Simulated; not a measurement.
All-electron atom: neutral hassium in [Rn] 5f14 6d5 7s2 6f1 (not the ground configuration). Calculated with a radial shooting solver on a logarithmic mesh with Libxc functionals: Dirac Kohn-Sham, PBE, spin-unpolarised, spherical densities, finite nucleus; open shells fill j = l - 1/2 first; Fermi nuclear charge, rms radius 5.97 fm (estimated from 0.836 A^(1/3) + 0.57 fm).

Unscreened Slater integrals over Kohn-Sham orbitals (cm^-1). Large and small components are both included. Empty in this configuration: 6f7/2.

integral,value
"F0(6f5/2,6f5/2)",11566
"F2(6f5/2,6f5/2)",6733.7
"F4(6f5/2,6f5/2)",4595.2
"F0(6f5/2,6d5/2)",14165
"F2(6f5/2,6d5/2)",439.23
"F4(6f5/2,6d5/2)",53.932
"G1(6f5/2,6d5/2)",32.736
"G3(6f5/2,6d5/2)",18.678
"G5(6f5/2,6d5/2)",12.771
"F0(6f5/2,6d3/2)",14165
"F2(6f5/2,6d3/2)",379.83
"G1(6f5/2,6d3/2)",23.537
"G3(6f5/2,6d3/2)",13.541
"F0(6f5/2,7s1/2)",14162
"G3(6f5/2,7s1/2)",39.499
"F0(6f5/2,6f7/2)",11566
"F2(6f5/2,6f7/2)",6733.8
"F4(6f5/2,6f7/2)",4595.4
"G2(6f5/2,6f7/2)",6733.8
"G4(6f5/2,6f7/2)",4595.4
"G6(6f5/2,6f7/2)",3439.7
"F0(6d5/2,6d5/2)",97472
"F2(6d5/2,6d5/2)",51071
"F4(6d5/2,6d5/2)",33807
"F0(6d5/2,6d3/2)",100910
"F2(6d5/2,6d3/2)",52782
"G2(6d5/2,6d3/2)",52532
"G4(6d5/2,6d3/2)",34845
"F0(6d5/2,7s1/2)",83161
"G2(6d5/2,7s1/2)",32460
"F0(6d5/2,6f7/2)",14162
"F2(6d5/2,6f7/2)",438.41
"F4(6d5/2,6f7/2)",53.534
"G1(6d5/2,6f7/2)",31.845
"G3(6d5/2,6f7/2)",18.230
"G5(6d5/2,6f7/2)",12.480
"F0(6d3/2,6d3/2)",104790
"F2(6d3/2,6d3/2)",55125
"F0(6d3/2,7s1/2)",84980
"G2(6d3/2,7s1/2)",29410
"F0(6d3/2,6f7/2)",14162
"F2(6d3/2,6f7/2)",379.08
"G3(6d3/2,6f7/2)",13.145
"G5(6d3/2,6f7/2)",9.0336
"F0(7s1/2,7s1/2)",75343
"F0(7s1/2,6f7/2)",14160
"G3(7s1/2,6f7/2)",38.904
"F0(6f7/2,6f7/2)",11565
"F2(6f7/2,6f7/2)",6733.9
"F4(6f7/2,6f7/2)",4595.6
"F6(6f7/2,6f7/2)",3439.9

The run behind this took 0.26 s of wall time on one thread (processor not recorded).
